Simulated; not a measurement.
Fractional charge and spin in the 6s shell of polonium: the spin-up occupation runs from 0 to 1 and the spin-down occupation from 0 to 1; the fullest corner is Po3+, [Xe] 4f14 5d10 6p(up 0.5, down 0.5) 6s(up 1, down 1). Calculated with a radial shooting solver on a logarithmic mesh with Libxc functionals: scalar-relativistic Kohn-Sham, SCAN, spin-polarised, spherical densities, finite nucleus; meta-GGA in the generalised Kohn-Sham scheme; Fermi nuclear charge, rms radius of each element as measured or else 0.836 A^(1/3) + 0.57 fm. Energy (eV) minus the two flat planes that join the four corners (they meet along the diagonal where the two added fractions sum to one electron); zero is where a piecewise linear energy would lie.

| down \ up | 0 | 0.5 | 1 |
|---|---|---|---|
| 0 | 0.000 | -1.248 | 0.000 |
| 0.5 | -1.248 | 0.576 | -1.174 |
| 1 | 0.000 | -1.174 | 0.000 |

Corners above the fullest one (they belong to Po4+ and the next ion): (up 1, down 0) 49.160 eV, (up 0, down 1) 49.160 eV, (up 0, down 0) 110.30 eV. With half an added electron in each spin the energy lies 0.576 eV from the planes, and with half an added electron in spin up alone -1.248 eV. The planes are only a guide here: the flat-plane condition holds for ground states with one frontier orbital, while this shell lies below other occupied shells, so the corners above the fullest one are inner-hole states and not the ground states of those ions.

Run times: 6 timed runs behind this needed 0.25 to 0.26 s of wall time each (median 0.26 s), on one thread (processor not recorded).
